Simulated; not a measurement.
Task: The rutherfordium ion Rf+, configuration [Rn] 5f14 7s2 7p1 (not the ground configuration). Method: scalar-relativistic Kohn-Sham, PBE, spin-polarised, spherical densities, finite nucleus; open shells are filled with parallel spins first (spin-orbit coupling, left out, can overturn this in heavy ions); Fermi nuclear charge, rms radius 5.95 fm (estimated from 0.836 A^(1/3) + 0.57 fm); computed with a radial shooting solver on a logarithmic mesh with Libxc functionals. Some entries of the table are withheld. Estimate them.

orbital,occ.,eigenvalue (hartree),<r^2> (bohr^2)
1s up,1,-5793.792,0.0001812
1s down,1,-5793.791,0.0001812
2s up,1,-1138.898,0.002660
2s down,1,-1138.898,0.002660
2p up,3,-897.5623,0.002577
2p down,3,-897.5621,0.002577
3s up,1,-298.7699,0.01713
3s down,1,-298.7698,0.01713
3p up,3,-233.5478,0.01949
3p down,3,-233.5477,0.01949
3d up,5,-187.4659,0.01645
3d down,5,-187.4658,0.01645
4s up,1,-81.73057,0.07716
4s down,1,-81.73041,0.07716
4p up,3,-60.54459,0.09384
4p down,3,-60.54442,0.09384
4d up,5,-42.97886,0.1012
4d down,5,-42.97868,0.1012
4f up,7,-25.68177,0.09405
4f down,7,-25.68160,0.09405
5s up,1,-19.67779,0.3085
5s down,1,-19.67745,0.3085
5p up,3,-12.80088,0.4038
5p down,3,-12.80060,0.4038
5d up,5,-6.66576,0.5376
5d down,5,-6.66538,0.5375
6s up,1,-3.27439,1.448
6s down,1,-3.27300,1.448
6p up,3,-1.65473,2.343
6p down,3,-1.65301,2.338
5f up,7,-1.07983,1.054
5f down,7,-1.07896,1.052
7s up,1,(1),9.762
7s down,1,(2),9.545
6d up,0,-0.43474,6.391
6d down,0,-0.42463,6.142
7p up,1,-0.28770,18.25
7p down,0,-0.26130,18.28

Result: 
(1) 7s up eigenvalue (hartree): -0.53079
(2) 7s down eigenvalue (hartree): -0.51157

The run behind this took 0.38 s of wall time on one thread of Arm Neoverse V2. The host was shared with other jobs, which can slow a run.
